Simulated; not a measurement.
Name a neutral molecule of C, F, Si and H with HOMO energy (PBE/def2-TZVPP) between -6.45 and -6.15 eV and HOMO–LUMO gap (PBE/def2-TZVPP) between 4.75 and 5.05 eV (PBE0-D4/def2-TZVP geometry).

`C=C=C[SiH](C)F` (-6.44 eV, 5.01 eV); `F/C=C1/C[SiH2]1` (-6.22 eV, 4.80 eV); `CC1=C[SiH]1F` (-6.26 eV, 5.01 eV); `CC(F)C1=C[SiH2]1` (-6.35 eV, 4.94 eV); `F[C@H]1[SiH2][C@@H]1F` (-6.28 eV, 4.98 eV); `F/C=C(\[SiH3])CF` (-6.40 eV, 5.01 eV). Other molecules can fit too; these were computed, each in one conformer that needn't be the lowest.

Wall-clock times of runs on species here: PBE0-D4/def2-TZVP vibrational analysis (2 runs), 86 s to 3.2 min each. They ran on 2 to 4 threads of Arm Neoverse V1 or Intel Xeon Platinum 8488C. Shared hosts; development build.
